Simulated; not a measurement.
Results of a calculation; reference values are marked as such.
All-electron atom: Po XLVI in [Kr] 4d3 (the NIST ground configuration). Level of theory: non-relativistic Kohn-Sham, TPSS, spin-polarised, spherical densities, point nucleus; open shells are filled with parallel spins first (spin-orbit coupling, left out, can overturn this in heavy ions); meta-GGA in the generalised Kohn-Sham scheme; relativity is left out, which matters for an element this heavy (a radial shooting solver on a logarithmic mesh with Libxc functionals).

Radial electron density D(r) = 4 pi r^2 rho(r):

```
   r/bohr * D(r) (the largest magnitude, 152, reaches the edge; | marks zero)
 0.001759 |   *
 0.001983 |    *
 0.002236 |      *
 0.002521 |       *
 0.002842 |         *
 0.003205 |           *
 0.003613 |             *
 0.004074 |               *
 0.004593 |                  *
 0.005179 |                     *
 0.005839 |                        *
 0.006584 |                           *
 0.007423 |                              *
  0.00837 |                                 *
 0.009437 |                                   *
  0.01064 |                                     *
    0.012 |                                      *
  0.01353 |                                      *
  0.01525 |                                      *
   0.0172 |                                     *
  0.01939 |                                    *
  0.02186 |                                    *
  0.02465 |                                    *
  0.02779 |                                     *
  0.03133 |                                       *
  0.03533 |                                           *
  0.03983 |                                               *
  0.04491 |                                                   *
  0.05063 |                                                      *
  0.05709 |                                                      *
  0.06437 |                                                    *
  0.07258 |                                                *
  0.08183 |                                             *
  0.09226 |                                           *
    0.104 |                                            *
   0.1173 |                                               *
   0.1322 |                                                 *
   0.1491 |                                                *
   0.1681 |                                           *
   0.1895 |                                   *
   0.2137 |                          *
    0.241 |                   *
   0.2717 |                *
   0.3063 |                *
   0.3454 |                *
   0.3894 |              *
   0.4391 |          *
    0.495 |      *
   0.5582 |  *
   0.6293 |*
   0.7096 *
      0.8 *
    0.902 *
    1.017 *
    1.147 *
```

D(r) has 4 maxima, at r = 0.0135, 0.0544, 0.139, 0.327 bohr, and minima at 0.0231, 0.0945, 0.287 bohr, inside which lie 1.92, 11.37, 29.54 electrons.

The calculation behind this needed 0.11 s on one thread (processor not recorded).
